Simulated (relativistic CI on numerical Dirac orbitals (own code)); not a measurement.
**Electric-dipole lines of Cm LXXXV**

Calculated at this level of theory: Dirac-Coulomb-Breit CI, KLI orbitals optimised for each configuration, model QED, unscaled Slater integrals (own radial code, finite nucleus).

Configuration list (outside the closed core [Ne]): 3s², 3s3p, 3p², 3s3d, 3d², 3p3d, 3p4s, 3d4s, 3s4s, 3s4p, 3s4d, 3s4f, 3s5s, 3s5p, 4s², 3s5d, 3s5f, 3s5g, 3s6s, 3s6p, 3s6d. Levels of other configurations are missing.

```csv
λ vac (nm),Lower,Upper,A (s⁻¹),log gf,S velocity/length
0.15922,3s3p ³P°2 [5],3s5d ³D3 [66],1.97e+14,-0.28,0.97
0.17051,3s3d ³D3 [12],3s5f ³F°4 [70],2.63e+14,0.01,0.98
0.17100,3s3d ¹D2 [14],3s5f ¹F°3 [71],2.51e+14,-0.11,0.98
0.18530,3s3p ³P°1 [3],3s4d ³D2 [45],2.52e+14,-0.19,0.98
0.19722,3s² ¹S0 [1],3s4p ³P°1 [39],1.53e+14,-0.57,0.99
0.22522,3s3p ³P°2 [5],3s4d ³D3 [46],3.72e+14,0.30,0.98
0.22727,3s3p ¹P°1 [6],3s4d ¹D2 [47],3.32e+14,0.11,0.99
0.23384,3p² ¹D2 [7],3s4f ³F°3 [49],2.34e+14,0.13,0.99
0.23538,3s3d ³D1 [9],3s4f ³F°2 [48],6.69e+14,0.44,0.99
0.23650,3s3d ³D2 [10],3s4f ³F°3 [49],5.07e+14,0.47,0.99
0.24581,3s3d ³D3 [12],3s4f ³F°4 [50],7.61e+14,0.79,0.99
0.24654,3s3d ¹D2 [14],3s4f ¹F°3 [51],7.21e+14,0.66,0.99
0.26787,3s3p ³P°2 [5],3s4s ³S1 [36],1.72e+14,-0.26,0.98
0.26803,3p3d ³F°4 [23],3d4s ³D3 [56],1.30e+14,-0.01,1.01
0.49446,3s4p ³P°2 [42],3s5d ³D3 [66],7.05e+13,0.26,1.00
0.51037,3s4d ³D2 [45],3s5f ³F°3 [69],1.27e+14,0.54,1.00
0.51044,3s4d ³D1 [44],3s5f ³F°2 [68],1.15e+14,0.35,1.00
0.53035,3s4d ¹D2 [47],3s5f ¹F°3 [71],1.29e+14,0.58,1.00
0.53042,3s4d ³D3 [46],3s5f ³F°4 [70],1.35e+14,0.71,1.00
0.54199,3s4f ³F°2 [48],3s5g ³G3 [72],2.10e+14,0.81,1.00
0.54287,3s4f ³F°3 [49],3s5g ³G4 [73],2.18e+14,0.94,1.00
0.55064,3s4f ³F°4 [50],3s5g ³G5 [74],2.24e+14,1.05,1.00
0.55242,3s4f ¹F°3 [51],3s5g ¹G4 [75],2.17e+14,0.95,1.00
0.76115,3p3d ³F°2 [11],3d² ³F2 [25],1.86e+13,-0.09,1.00
0.76146,3s3p ³P°1 [3],3s3d ³D2 [10],3.95e+13,0.23,1.01
0.76398,3s3p ³P°0 [2],3s3d ³D1 [9],1.44e+13,-0.42,1.03
0.76785,3p² ³P1 [8],3p3d ³P°1 [22],1.76e+13,-0.33,1.02
0.76962,3s3p ³P°2 [5],3p² ³P2 [17],2.44e+13,0.03,1.00
0.76983,3p² ³P0 [4],3p3d ³D°1 [13],2.43e+13,-0.19,1.03
0.76998,3p² ¹D2 [7],3p3d ³D°2 [19],2.00e+13,-0.05,1.01
0.77085,3p3d ³F°3 [16],3d² ¹G4 [31],1.67e+13,0.13,1.08
0.77305,3s3d ³D3 [12],3p3d ³D°3 [26],1.35e+13,-0.07,0.99
0.77390,3s3p ³P°0 [2],3p² ³P1 [8],1.42e+13,-0.42,1.00
0.77551,3s3d ¹D2 [14],3p3d ¹P°1 [27],2.51e+13,-0.17,0.93
0.77670,3s² ¹S0 [1],3s3p ¹P°1 [6],3.29e+13,-0.05,1.01
0.78138,3s3p ¹P°1 [6],3p² ¹S0 [18],4.77e+13,-0.36,0.98
0.78493,3s3d ³D1 [9],3p3d ³D°2 [19],1.32e+13,-0.21,1.00
0.78669,3p3d ³D°1 [13],3d² ³F2 [25],1.72e+13,-0.10,1.05
0.79278,3s3d ³D2 [10],3p3d ³F°3 [20],3.89e+13,0.41,1.02
0.79289,3s3d ³D3 [12],3p3d ³F°4 [23],2.28e+13,0.29,1.00
0.79539,3s3p ¹P°1 [6],3p² ³P2 [17],2.37e+13,0.05,1.00
0.79674,3s3d ¹D2 [14],3p3d ¹D°2 [24],1.85e+13,-0.06,0.98
1.9048,3s4s ³S1 [36],3s4p ³P°2 [42],5.74e+12,0.19,0.98
2.1701,3s3p ³P°2 [5],3s3d ³D3 [12],9.99e+11,-0.31,1.06
2.1976,3p² ³P2 [17],3p3d ³D°3 [26],1.64e+12,-0.08,1.09
```

Terms are leading LS components. Brackets give the number of a level in order of energy, since labels repeat. The list gives strong lines, with weight on those to low levels. Levels whose partners in the same complex of configurations lie outside the list can be far off, and so can their lines. Rates are taken at the computed energies, electric ones in the length gauge. A velocity-to-length ratio far from 1 marks an uncertain rate.

At this charge energies of transitions that change n are usually good to better than 1 %, and those within a shell (Δn = 0) to a few per cent.

(1) From the table, what is the radiative lifetime of 3s5d ³D3?

Answers

(1) The listed rates from this level add up to about 2.67e+14 s⁻¹, 98 % of its decay; with all channels τ = 3.67e-15 s.

LS names give the leading component of a level, which can be under half, so a name can repeat, a term be missing and a line seem to break the LS rules.

The calculation behind this took 1.3 s of wall time on one thread (processor not recorded).
